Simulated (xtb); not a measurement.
xtb input (GFN1-xTB):

```bash
xtb mol.xyz --gfn 1 --sp --chrg -1 --uhf 1
```
mol.xyz:
```
3

Si    -0.00000000    -0.00000000    -1.71358589
C      0.00000000     0.00000000     0.00000000
Si     0.00000000     0.00000000     1.71358589
```

Output:

```
           -------------------------------------------------
          |                Calculation Setup                |
           -------------------------------------------------

           -------------------------------------------------
          |                 G F N 1 - x T B                 |
           -------------------------------------------------

        Reference                      10.1021/acs.jctc.7b00118
      * Hamiltonian:
        H0-scaling (s, p, d)           1.850000    2.250000    2.000000
        zeta-weighting                 0.000000
      * Dispersion:
        s8                             2.400000
        a1                             0.630000
        a2                             5.000000
        s9                             0.000000
      * Repulsion:
        kExp                           1.500000
        rExp                           1.000000
      * Coulomb:
        alpha                          2.000000
        third order                    atomic
        anisotropic                    false
      * Halogen bond correction:
        rad-scale                      1.300000
        damping                        0.440000

          ...................................................
          :                      SETUP                      :
          :.................................................:
          :  # basis functions                  24          :
          :  # atomic orbitals                  22          :
          :  # shells                            8          :
          :  # electrons                        13          :
          :  # halogen bonds                     0          :
          :  max. iterations                   250          :
          :  Hamiltonian                  GFN1-xTB          :
          :  restarted?                      false          :
          :  GBSA solvation                  false          :
          :  PC potential                    false          :
          :  electronic temp.          300.0000000     K    :
          :  accuracy                    1.0000000          :
          :  -> integral cutoff          0.2500000E+02      :
          :  -> integral neglect         0.1000000E-07      :
          :  -> SCF convergence          0.1000000E-05 Eh   :
          :  -> wf. convergence          0.2000000E-04 e    :
          :  Broyden damping             0.4000000          :
          :  net charge                         -1          :
          :  unpaired electrons                  1          :
          ...................................................

 iter      E             dE          RMSdq      gap      omega  full diag
   1     -5.7980857 -0.579809E+01  0.980E+00    0.00       0.0  T
   2     -5.8629148 -0.648291E-01  0.558E+00    0.00       1.0  T
   3     -5.8632584 -0.343615E-03  0.324E+00    0.00       1.0  T
   4     -5.8632389  0.195363E-04  0.198E-01    0.00       1.0  T
   5     -5.8632783 -0.393982E-04  0.764E-03    0.00       7.6  T
   6     -5.8632780  0.265995E-06  0.173E-02    0.00       3.3  T
   7     -5.8632783 -0.316005E-06  0.467E-04    0.00     123.6  T
   8     -5.8632783 -0.189336E-09  0.169E-04    0.00     341.0  T
   9     -5.8632783 -0.277174E-10  0.256E-08    0.00  100000.0  T

   *** convergence criteria satisfied after 9 iterations ***

         #    Occupation            Energy/Eh            Energy/eV
      -------------------------------------------------------------
         1        2.0000           -0.4128800             -11.2350
         2        2.0000           -0.3799821             -10.3398
         3        2.0000           -0.2741932              -7.4612
         4        2.0000           -0.2339463              -6.3660
         5        2.0000           -0.2339463              -6.3660
         6        2.0000           -0.2244222              -6.1068
         7        0.5000           -0.1442250              -3.9246 (HOMO)
         8        0.5000           -0.1442250              -3.9246 (LUMO)
         9                         -0.0815100              -2.2180
        10                         -0.0815100              -2.2180
        11                          0.0052281               0.1423
        12                          0.0331805               0.9029
       ...                                ...                  ...
        22                          1.3618097              37.0567
      -------------------------------------------------------------
                  HL-Gap            0.0000000 Eh            0.0000 eV
             Fermi-level           -0.1642743 Eh           -4.4701 eV

 SCC (total)                   0 d,  0 h,  0 min,  0.006 sec
 SCC setup                      ...        0 min,  0.000 sec (  2.977%)
 Dispersion                     ...        0 min,  0.000 sec (  1.292%)
 classical contributions        ...        0 min,  0.000 sec (  0.529%)
 integral evaluation            ...        0 min,  0.002 sec ( 27.663%)
 iterations                     ...        0 min,  0.002 sec ( 33.892%)
 molecular gradient             ...        0 min,  0.002 sec ( 29.208%)
 printout                       ...        0 min,  0.000 sec (  4.023%)

         :::::::::::::::::::::::::::::::::::::::::::::::::::::
         ::                     SUMMARY                     ::
         :::::::::::::::::::::::::::::::::::::::::::::::::::::
         :: total energy              -5.789507249403 Eh    ::
         :: gradient norm              0.008919068699 Eh/a0 ::
         :: HOMO-LUMO gap              0.000000000000 eV    ::
         ::.................................................::
         :: SCC energy                -5.863278336856 Eh    ::
         :: -> electrostatic           0.076156960956 Eh    ::
         :: repulsion energy           0.074954029628 Eh    ::
         :: dispersion energy         -0.001182942176 Eh    ::
         :: halogen bond corr.         0.000000000000 Eh    ::
         :: add. restraining           0.000000000000 Eh    ::
         :: total charge              -1.000000000000 e     ::
         :::::::::::::::::::::::::::::::::::::::::::::::::::::

           -------------------------------------------------
          |                Property Printout                |
           -------------------------------------------------

    * Orbital Energies and Occupations

         #    Occupation            Energy/Eh            Energy/eV
      -------------------------------------------------------------
         1        2.0000           -0.4128800             -11.2350
         2        2.0000           -0.3799821             -10.3398
         3        2.0000           -0.2741932              -7.4612
         4        2.0000           -0.2339463              -6.3660
         5        2.0000           -0.2339463              -6.3660
         6        2.0000           -0.2244222              -6.1068
         7        0.5000           -0.1442250              -3.9246 (HOMO)
         8        0.5000           -0.1442250              -3.9246 (LUMO)
         9                         -0.0815100              -2.2180
        10                         -0.0815100              -2.2180
        11                          0.0052281               0.1423
        12                          0.0331805               0.9029
        13                          0.0778634               2.1188
        14                          0.0778634               2.1188
        15                          0.1023612               2.7854
        16                          0.1023612               2.7854
        17                          0.1536250               4.1803
        18                          0.1536250               4.1803
       ...                                ...                  ...
Note: The following floating-point exceptions are signalling: IEEE_DENORMAL
normal termination of xtb
        22                          1.3618097              37.0567
      -------------------------------------------------------------
                  HL-Gap            0.0000000 Eh            0.0000 eV
             Fermi-level           -0.1642743 Eh           -4.4701 eV

  Mulliken/CM5 charges         n(s)   n(p)   n(d)
     1Si   -0.44424 -0.49746   1.824  2.380  0.240
     2C    -0.11152 -0.00507   1.111  3.000  0.000
     3Si   -0.44424 -0.49746   1.824  2.380  0.240

Wiberg/Mayer (AO) data.
largest (>0.10) Wiberg bond orders for each atom

 ---------------------------------------------------------------------------
     #   Z sym  total        # sym  WBO       # sym  WBO       # sym  WBO
 ---------------------------------------------------------------------------
     1  14 Si   2.424 --     2 C    1.994     3 Si   0.430
     2   6 C    3.988 --     3 Si   1.994     1 Si   1.994
     3  14 Si   2.424 --     2 C    1.994     1 Si   0.430
 ---------------------------------------------------------------------------

Topologies differ in total number of bonds
Writing topology from bond orders to xtbtopo.mol

 dipole moment from electron density (au)
     X       Y       Z
  -0.0000   0.0000  -0.0000  total (Debye):    0.000

           -------------------------------------------------
          | TOTAL ENERGY               -5.789507249403 Eh   |
          | GRADIENT NORM               0.008919068699 Eh/α |
          | HOMO-LUMO GAP               0.000000000000 eV   |
           -------------------------------------------------

------------------------------------------------------------------------
------------------------------------------------------------------------
 total:
 SCF:
```
